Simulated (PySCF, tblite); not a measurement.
C₄H₃FP₂.
SMILES with atom numbers: `[F:1][c:2]1[cH:3][p:4][cH:5][p:6][cH:7]1` (hydrogens: H8 on C3; H9 on C5; H10 on C7)

Structure optimised with GFN2-xTB, isolated species.

Task: Give the optimised bond lengths and angles.

Result: 
| bond | length (Å) |
| --- | --- |
| F1–C2 | 1.358 |
| C2–C3, C2–C7 | 1.378 |
| C3–P4, P6–C7 | 1.732 |
| P4–C5, C5–P6 | 1.729 |
| C3–H8, C7–H10 | 1.083 |
| C5–H9 | 1.087 |

Bonds in one row agree within 0.01 Å and their mean is given. A selection of angles:
| angle | degrees |
| --- | --- |
| F1–C2–C3 | 115.6 |
| C3–C2–C7 | 128.9 |
| C2–C3–P4 | 126.8 |
| C2–C3–H8 | 116.5 |
| P4–C3–H8 | 116.7 |
| C3–P4–C5 | 102.7 |
| P4–C5–P6 | 132.1 |
| P4–C5–H9 | 114.0 |

P4 (phosphorus bonded to 2 C) is bent (angle 102.7°). All 4 C–P bonds measure 1.729 to 1.732 Å. The 6-membered ring C2–C3–P4–C5–P6–C7 has internal angles of 102.7° to 132.1°; it is planar, 0.00 Å rms from its mean plane, widest ring torsion 0°. The 7 heavy atoms lie in one plane (0.000 Å rms).

Point group: C2v (tolerance 0.08 Å). Its GFN2-xTB frequencies are all real (lowest 156 cm⁻¹).

The numbers are calculated, not measured.

One of the runs behind this, the PBE0/pcSseg-1 NMR shielding run (10 atoms in its input), took 14 s of wall time on one thread (processor not recorded).
